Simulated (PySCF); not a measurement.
**Molecular orbitals of CmH**

r²SCAN at R = 1.972 Å; PySCF, spin-free X2C with a Gaussian nucleus, basis sets Cm ANO-RCC-VDZP, H ANO-RCC-VDZP. State: octet, about 7.2 electrons in the 5f shell (Mulliken). Only the outer orbitals are listed, counted within each symmetry.

```tsv
spin	orbital	occ.	ε (eV)	on Cm (%)	main shells (%)
α	17σ	1	-6.35	58	42 H s, 27 Cm s, 15 Cm d
α	18σ	1	-4.07	96	60 Cm s, 30 Cm d
α	6δ	0	-2.25	100	100 Cm d
α	6δ	0	-2.25	100	100 Cm d
α	11π	0	-1.89	99	96 Cm d
β	16σ	1	-6.35	39	61 H s, 20 Cm s, 13 Cm d
β	17σ	1	-3.57	100	69 Cm s, 16 Cm f, 10 Cm d
β	2φ	0	-2.59	100	100 Cm f
β	2φ	0	-2.59	100	100 Cm f
β	5δ	0	-2.58	100	100 Cm f
```

Problem. Which are the highest filled and the lowest empty level, where do they sit, and how wide is the gap?

Solution. Highest filled β 17σ at -3.57 eV (in %: 69 Cm s, 16 Cm f, 10 Cm d); lowest empty β 2φ at -2.59 eV (in %: 100 Cm f); the gap at r²SCAN is 0.98 eV.

```json
{"bond order (Mayer)": "0.86", "⟨S²⟩": "15.780", "charge on Cm (Mulliken, basis-dependent)": "0.23", "charge on Cm (Löwdin, basis-dependent)": "0.35", "dipole moment (positive dipole means Cm(−)H(+))": "-2.03 D"}
```

These are scalar-relativistic numbers at best; spin–orbit coupling would shift them, the dissociation energy most. With d or f electrons several states lie close, and the lowest PBE0 determinant need not be the measured ground state.
